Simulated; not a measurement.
```yaml
crystal:
  periodic: [false, false, false]
  atoms:
    - {symbol: Pt, position_ang: [-1.644301, 0.016638, -1.161607]}
    - {symbol: P, position_ang: [-0.817914, 0.079099, 1.159779]}
    - {symbol: C, position_ang: [-0.574003, -1.499298, 2.092132]}
    - {symbol: C, position_ang: [-1.254243, 1.252891, 2.521921]}
    - {symbol: C, position_ang: [0.919422, 0.560386, 0.650837]}
    - {symbol: P, position_ang: [0.819526, 0.084404, -1.158157]}
    - {symbol: C, position_ang: [1.783618, -1.491389, -1.244778]}
    - {symbol: C, position_ang: [1.954486, 1.263645, -2.021161]}
    - {symbol: H, position_ang: [-1.560151, -1.858957, 2.446420]}
    - {symbol: H, position_ang: [-0.165987, -2.264283, 1.404008]}
    - {symbol: H, position_ang: [0.105446, -1.376565, 2.960939]}
    - {symbol: H, position_ang: [-1.322984, 2.275983, 2.104215]}
    - {symbol: H, position_ang: [-2.251187, 0.978839, 2.920319]}
    - {symbol: H, position_ang: [-0.513065, 1.232782, 3.347524]}
    - {symbol: H, position_ang: [1.755576, 0.124847, 1.240519]}
    - {symbol: H, position_ang: [0.987683, 1.667328, 0.701596]}
    - {symbol: H, position_ang: [1.273458, -2.259428, -0.632370]}
    - {symbol: H, position_ang: [2.829317, -1.367115, -0.894624]}
    - {symbol: H, position_ang: [1.788605, -1.847949, -2.293683]}
    - {symbol: H, position_ang: [1.997258, 0.993013, -3.094776]}
    - {symbol: H, position_ang: [2.980447, 1.244776, -1.598775]}
    - {symbol: H, position_ang: [1.535287, 2.285459, -1.943121]}
    - {symbol: C, position_ang: [-2.462431, 1.656203, -1.735815]}
    - {symbol: O, position_ang: [-2.970435, 2.643437, -2.092265]}
    - {symbol: C, position_ang: [-2.366212, -1.687561, -1.675417]}
    - {symbol: O, position_ang: [-2.827237, -2.707185, -2.003651]}
basis:
  gaussian: {orbitals: def2-mTZVPP}
total_charge: 1
magnetization: {spin_polarized: false, initial_magnetization: 1}
hamiltonian: {xc: {name: B97M-V}}
output: {forces: true}
```

```sh
$ dft run in.yaml --threads 6 --pin off --events-out ev --progress --plain --max-ram 7833MiB
```

Shortened log:

```
Functional definition: B97M-V
3245 factors; their error is unknown
mean field evaluation 1: about -33376.1503 eV, gradient 1.1e2 eV
mean field evaluation 2: about -33343.6006 eV, gradient 1.6e2 eV
mean field evaluation 4: about -33399.2207 eV, gradient 2.7e1 eV
mean field evaluation 8: about -33400.6349 eV, gradient 3.4e-1 eV
mean field evaluation 16: about -33400.5921 eV, gradient 5.5e-3 eV
mean field evaluation 32: about -33131.5586 eV, gradient 6.3e2 eV
mean field evaluation 64: about -33400.1439 eV, gradient 7.1e0 eV
mean field -33400.59211051 eV, -1227.4491203269 hartree, gradient 3.8e-5 eV, S^2 0.750000; 8 other end points of the search recorded, 0 dependent functions left out
reference -33400.59219247 eV, -1227.4491233386 hartree; 60, 59 occupied and 281, 282 virtual orbitals, 3245 factors
Total energy: -33400.59219247 eV, -1227.4491233386 hartree
Atom 0 at    -1.644301     0.016638    -1.161607 Å, force     1.114212     0.120154     0.787597 eV/Å
Atom 1 at    -0.817914     0.079099     1.159779 Å, force     1.411734    -0.005939     0.815673 eV/Å
Atom 2 at    -0.574003    -1.499298     2.092132 Å, force    -0.345535    -0.459355    -0.284908 eV/Å
Atom 3 at    -1.254243     1.252891     2.521921 Å, force    -0.630710     0.372746    -0.236267 eV/Å
Atom 4 at     0.919422     0.560386     0.650837 Å, force    -0.108523     0.232320    -0.076128 eV/Å
Atom 5 at     0.819526     0.084404    -1.158157 Å, force     1.240579    -0.005752     1.057690 eV/Å
Atom 6 at     1.783618    -1.491389    -1.244778 Å, force    -0.382959    -0.459598    -0.231792 eV/Å
Atom 7 at     1.954486     1.263645    -2.021161 Å, force    -0.434394     0.373214    -0.514231 eV/Å
Atom 8 at    -1.560151    -1.858957     2.446420 Å, force     0.627934     0.173037    -0.167262 eV/Å
Atom 9 at    -0.165987    -2.264283     1.404008 Å, force    -0.220238     0.404471     0.468324 eV/Å
Atom 10 at     0.105446    -1.376565     2.960939 Å, force    -0.435020     0.106905    -0.624219 eV/Å
Atom 11 at    -1.322984     2.275983     2.104215 Å, force     0.041447    -0.584971     0.337025 eV/Å
Atom 12 at    -2.251187     0.978839     2.920319 Å, force     0.617402     0.204123    -0.190397 eV/Å
Atom 13 at    -0.513065     1.232782     3.347524 Å, force    -0.362749    -0.146436    -0.676011 eV/Å
Atom 14 at     1.755576     0.124847     1.240519 Å, force    -0.585527     0.228305    -0.413084 eV/Å
Atom 15 at     0.987683     1.667328     0.701596 Å, force    -0.023465    -0.629384    -0.018053 eV/Å
Atom 16 at     1.273458    -2.259428    -0.632370 Å, force     0.366627     0.406383    -0.363036 eV/Å
Atom 17 at     2.829317    -1.367115    -0.894624 Å, force    -0.733988     0.105720    -0.200900 eV/Å
Atom 18 at     1.788605    -1.847949    -2.293683 Å, force     0.051924     0.171268     0.648252 eV/Å
Atom 19 at     1.997258     0.993013    -3.094776 Å, force     0.026597     0.202202     0.646078 eV/Å
Atom 20 at     2.980447     1.244776    -1.598775 Å, force    -0.757949    -0.147914    -0.116298 eV/Å
Atom 21 at     1.535287     2.285459    -1.943121 Å, force     0.333007    -0.583875    -0.075425 eV/Å
Atom 22 at    -2.462431     1.656203    -1.735815 Å, force    -1.752439     3.879387    -1.228456 eV/Å
Atom 23 at    -2.970435     2.643437    -2.092265 Å, force     1.313770    -2.575358     0.921631 eV/Å
Atom 24 at    -2.366212    -1.687561    -1.675417 Å, force    -1.570214    -4.046036    -1.119255 eV/Å
Atom 25 at    -2.827237    -2.707185    -2.003651 Å, force     1.198475     2.664384     0.853455 eV/Å
Dipole moment:     1.326646     0.058149     0.937342 e Å
```

It took 2.7 min on 6 threads of Intel Xeon on a shared host, peak host memory 1.6 GiB.

In the def2 sets Pt takes a core potential; there is no spin–orbit coupling.

With spin_polarized false and unpaired electrons the run is restricted open-shell.

The dipole of an ion depends on the origin.
